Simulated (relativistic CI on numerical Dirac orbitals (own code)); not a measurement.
C⁺ to Fl⁺: a trend down a group

These numbers are calculated, not measured: Dirac-Coulomb-Breit CI, KLI orbitals optimised for each configuration, QED by a radiative potential, valence Slater integrals scaled by 0.85 (own radial code, finite nucleus).

Each species is treated in one configuration, given outside its closed core. Radial values are for the open shell of highest l, unscaled and averaged over j; ζ includes the Breit term. Labels give the leading LS character, summed over repeated terms.

```
Ion  Configuration  Its lowest level  LS weight (%)  Next level  E (cm⁻¹)    g_J  g√(J(J+1))  ⟨r⟩ (bohr)  ⟨r²⟩ (bohr²)
 C⁺             2p            ²P°1/2            100      ²P°3/2    63.357  0.666        0.58       1.501         2.807
Si⁺             3p            ²P°1/2            100      ²P°3/2    288.59  0.666        0.58       2.491         7.248
Ge⁺             4p            ²P°1/2            100      ²P°3/2    1733.8  0.666        0.58       2.602         7.839
Sn⁺             5p                 ?              ?           ?         ?      ?           ?           ?             ?
Pb⁺             6p            ²P°1/2            100      ²P°3/2     14395  0.666        0.58       3.042         10.56
Fl⁺             7p            ²P°1/2            100      ²P°3/2     43051  0.666        0.58       3.151         11.44
```

(1) Fill in the row of Sn⁺.

With one configuration, terms of near-neutral atoms and ions can be 10 to 25 % off, and close levels can change places.

Results:

(1) Its lowest level ²P°1/2; LS weight (%) 100; Next level ²P°3/2; E (cm⁻¹) 4225.9; g_J 0.666; g√(J(J+1)) 0.58; ⟨r⟩ (bohr) 2.961; ⟨r²⟩ (bohr²) 10.02.

Time and hardware: 6 timed runs behind this took 0.05 to 0.23 s of wall time each (median 0.09 s), on one thread (processor not recorded).
